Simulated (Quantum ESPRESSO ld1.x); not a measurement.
Neutral mendelevium, configuration [Rn] 5f13 7s2. Method: scalar-relativistic Kohn-Sham, LDA (Slater exchange, VWN5 correlation), spin-polarised, spherical densities, point nucleus; open shells are filled with parallel spins first; computed with ld1.x of Quantum ESPRESSO 7.5.

Unscreened Slater integrals over Kohn-Sham orbitals (hartree). They are taken over the spin-up orbitals.

F0(7s,7s): 0.24149
F0(7s,5f): 0.31015
G3(7s,5f): 0.014728
F0(7s,6p): 0.30132
G1(7s,6p): 0.029759
F0(7s,6s): 0.30790
G0(7s,6s): 0.0096654
F0(5f,5f): 0.84611
F2(5f,5f): 0.41287
F4(5f,5f): 0.26804
F6(5f,5f): 0.19638
F0(5f,6p): 0.64943
F2(5f,6p): 0.27599
G2(5f,6p): 0.17699
G4(5f,6p): 0.12983
F0(5f,6s): 0.77283
G3(5f,6s): 0.23520
F0(6p,6p): 0.56850
F2(6p,6p): 0.30828
F0(6p,6s): 0.63223
G1(6p,6s): 0.37645
F0(6s,6s): 0.73392

Derived for the open shells (J is the average intra-shell exchange parameter used in DFT+U). 5f: F4/F2 = 0.649, F6/F2 = 0.476, J = (286 F2 + 195 F4 + 250 F6)/6435 = 0.03410 hartree.

Timing: the run behind this took 1.1 s of wall time on one thread (processor not recorded).
